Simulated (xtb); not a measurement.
H4F4Ga2N2, singlet, geometry from GFN2-xTB (such geometries of metal compounds can be far from the true shape); GFN1-xTB with ALPB(ether) (xtb 6.7.1).

Here is a job for xtb.
```
$ xtb mol.xyz --gfn 1 --alpb ether --json

# file mol.xyz
12

Ga     1.37827249    -0.04472846    -0.00935984
Ga    -1.37827249     0.04472846     0.00935984
N      0.04647022     1.43608524    -0.01979236
H      0.06017003     2.03189541    -0.84967820
H      0.07205032     2.05415564     0.79336359
F      2.25330853    -0.05244563     1.48518667
F      2.23161052    -0.09310143    -1.51564374
N     -0.04647022    -1.43608524     0.01979236
H     -0.07205032    -2.05415564    -0.79336359
H     -0.06017003    -2.03189541     0.84967820
F     -2.23161052     0.09310143     1.51564374
F     -2.25330853     0.05244563    -1.48518667
```

It wrote (shortened):

```
   ID    Z sym.   atoms
    1   31 Ga     1, 2
    2    7 N      3, 8
    3    1 H      4, 5, 9, 10
    4    9 F      6, 7, 11, 12

           -------------------------------------------------
          |                Calculation Setup                |
           -------------------------------------------------

           -------------------------------------------------
          |                 G F N 1 - x T B                 |
           -------------------------------------------------

      * Solvation model:               ALPB
        Solvent                        ether
        Parameter file                 internal GFN1-xTB/ALPB
        Dielectric constant                4.3300E+00
        Reference state                gsolv [1 M gas/solution]
        Free energy shift                  1.3619E-02 Eh       8.5463E+00 kcal/mol
        Temperature                        2.9815E+02 K
        Density                            7.1300E-01 kg/L
        Solvent mass                       7.4120E+01 g/mol
        Interaction kernel             P16
        Born radius scaling (c1)           1.8244E+00
        Born radii integrator          GBOBC
        Born offset                        0.0000E+00 a0       0.0000E+00 AA
        H-bond correction              true
        Ion screening                  false
        Surface tension                    1.0000E-05 Eh       1.5569E+01 dyn/cm
        Grid points                               230 per atom

          ...................................................
          :                      SETUP                      :
          :.................................................:
          :  # basis functions                  52          :
          :  # atomic orbitals                  50          :
          :  # shells                           26          :
          :  # electrons                        48          :
          :  # halogen bonds                     0          :
          :  max. iterations                   250          :
          :  Hamiltonian                  GFN1-xTB          :
          :  restarted?                      false          :
          :  GBSA solvation                   true          :
          :  PC potential                    false          :
          :  electronic temp.          300.0000000     K    :
          :  accuracy                    1.0000000          :
          :  -> integral cutoff          0.2500000E+02      :
          :  -> integral neglect         0.1000000E-07      :
          :  -> SCF convergence          0.1000000E-05 Eh   :
          :  -> wf. convergence          0.2000000E-04 e    :
          :  Broyden damping             0.4000000          :
          :  net charge                          0          :
          :  unpaired electrons                  0          :
          ...................................................

 iter      E             dE          RMSdq      gap      omega  full diag
   1    -32.0713226 -0.320713E+02  0.555E+00    4.80       0.0  T
   2    -32.1308665 -0.595438E-01  0.370E+00    5.80       1.0  T
   3    -32.1300188  0.847650E-03  0.123E+00    5.47       1.0  T
   4    -32.1339196 -0.390073E-02  0.165E-01    5.68       1.0  T
   5    -32.1342050 -0.285424E-03  0.298E-03    5.64       9.7  T
   6    -32.1342050 -0.276336E-07  0.120E-03    5.64      24.1  T
   7    -32.1342050 -0.113130E-08  0.396E-05    5.64     729.4  T
   8    -32.1342050 -0.301270E-11  0.238E-05    5.64    1211.0  T

   *** convergence criteria satisfied after 8 iterations ***

         :::::::::::::::::::::::::::::::::::::::::::::::::::::
         ::                     SUMMARY                     ::
         :::::::::::::::::::::::::::::::::::::::::::::::::::::
         :: total energy             -32.040872475644 Eh    ::
         :: total w/o Gsasa/hb       -32.024068045102 Eh    ::
         :: gradient norm              0.027029565736 Eh/a0 ::
         :: HOMO-LUMO gap              5.636577104622 eV    ::
         ::.................................................::
         :: SCC energy               -32.134205012537 Eh    ::
         :: -> electrostatic           0.155498429659 Eh    ::
         :: -> Gsolv                  -0.029752131025 Eh    ::
         ::    -> Gelec               -0.012947700483 Eh    ::
         ::    -> Gsasa               -0.019569296202 Eh    ::
         ::    -> Ghb                 -0.010854548931 Eh    ::
         ::    -> Gshift               0.013619414591 Eh    ::
         :: repulsion energy           0.097682401603 Eh    ::
         :: dispersion energy         -0.004349864710 Eh    ::
         :: halogen bond corr.         0.000000000000 Eh    ::
         :: add. restraining           0.000000000000 Eh    ::
         :: total charge               0.000000000000 e     ::
         :::::::::::::::::::::::::::::::::::::::::::::::::::::

           -------------------------------------------------
          |                Property Printout                |
           -------------------------------------------------

    * Orbital Energies and Occupations

         #    Occupation            Energy/Eh            Energy/eV
      -------------------------------------------------------------
         1        2.0000           -0.8036973             -21.8697
       ...           ...                  ...                  ...
        12        2.0000           -0.5179936             -14.0953
        13        2.0000           -0.5131399             -13.9632
        14        2.0000           -0.5122847             -13.9400
        15        2.0000           -0.5111726             -13.9097
        16        2.0000           -0.5074862             -13.8094
        17        2.0000           -0.5026304             -13.6773
        18        2.0000           -0.5014548             -13.6453
        19        2.0000           -0.4982249             -13.5574
        20        2.0000           -0.4978466             -13.5471
        21        2.0000           -0.4966778             -13.5153
        22        2.0000           -0.4777137             -12.9993
        23        2.0000           -0.4605454             -12.5321
        24        2.0000           -0.4526139             -12.3163 (HOMO)
        25                         -0.2454735              -6.6797 (LUMO)
        26                         -0.2309737              -6.2851
        27                         -0.1645580              -4.4779
        28                         -0.1458690              -3.9693
        29                         -0.1347377              -3.6664
        30                         -0.1261329              -3.4323
        31                         -0.1164236              -3.1680
        32                         -0.1150156              -3.1297
        33                          0.0260022               0.7076
        34                          0.0351271               0.9559
        35                          0.0387524               1.0545
       ...                                ...                  ...
        50                          0.8635380              23.4981
      -------------------------------------------------------------
                  HL-Gap            0.2071404 Eh            5.6366 eV
             Fermi-level           -0.3490437 Eh           -9.4980 eV

  Mulliken/CM5 charges         n(s)   n(p)   n(d)
     1Ga    0.70792  0.81951   0.934  1.026  0.331
     2Ga    0.70792  0.81951   0.934  1.026  0.331
     3N    -0.46918 -0.92737   1.483  3.986  0.000
     4H     0.25656  0.44438   0.743  0.000  0.000
     5H     0.25649  0.44432   0.744  0.000  0.000
     6F    -0.37590 -0.39042   1.790  5.586  0.000
     7F    -0.37590 -0.39042   1.790  5.586  0.000
     8N    -0.46918 -0.92737   1.483  3.986  0.000
     9H     0.25649  0.44432   0.744  0.000  0.000
    10H     0.25656  0.44438   0.743  0.000  0.000
    11F    -0.37590 -0.39042   1.790  5.586  0.000
    12F    -0.37590 -0.39042   1.790  5.586  0.000

Wiberg/Mayer (AO) data.
largest (>0.10) Wiberg bond orders for each atom

 ---------------------------------------------------------------------------
     #   Z sym  total        # sym  WBO       # sym  WBO       # sym  WBO
 ---------------------------------------------------------------------------
     1  31 Ga   3.322 --     6 F    0.943     7 F    0.943     8 N    0.627
                             3 N    0.627     2 Ga   0.130
     2  31 Ga   3.322 --    12 F    0.943    11 F    0.943     3 N    0.627
                             8 N    0.627     1 Ga   0.130
     3   7 N    3.343 --     5 H    0.897     4 H    0.897     2 Ga   0.627
                             1 Ga   0.627     8 N    0.108
     4   1 H    0.932 --     3 N    0.897
     5   1 H    0.932 --     3 N    0.897
     6   9 F    1.085 --     1 Ga   0.943
     7   9 F    1.085 --     1 Ga   0.943
     8   7 N    3.343 --     9 H    0.897    10 H    0.897     1 Ga   0.627
                             2 Ga   0.627     3 N    0.108
     9   1 H    0.932 --     8 N    0.897
    10   1 H    0.932 --     8 N    0.897
    11   9 F    1.085 --     2 Ga   0.943
    12   9 F    1.085 --     2 Ga   0.943
 ---------------------------------------------------------------------------

Topologies differ in total number of bonds
Writing topology from bond orders to xtbtopo.mol

 dipole moment from electron density (au)
     X       Y       Z
   0.0000  -0.0000  -0.0000  total (Debye):    0.000

           -------------------------------------------------
          | TOTAL ENERGY              -32.040872475644 Eh   |
          | GRADIENT NORM               0.027029565736 Eh/α |
          | HOMO-LUMO GAP               5.636577104622 eV   |
           -------------------------------------------------

normal termination of xtb
```
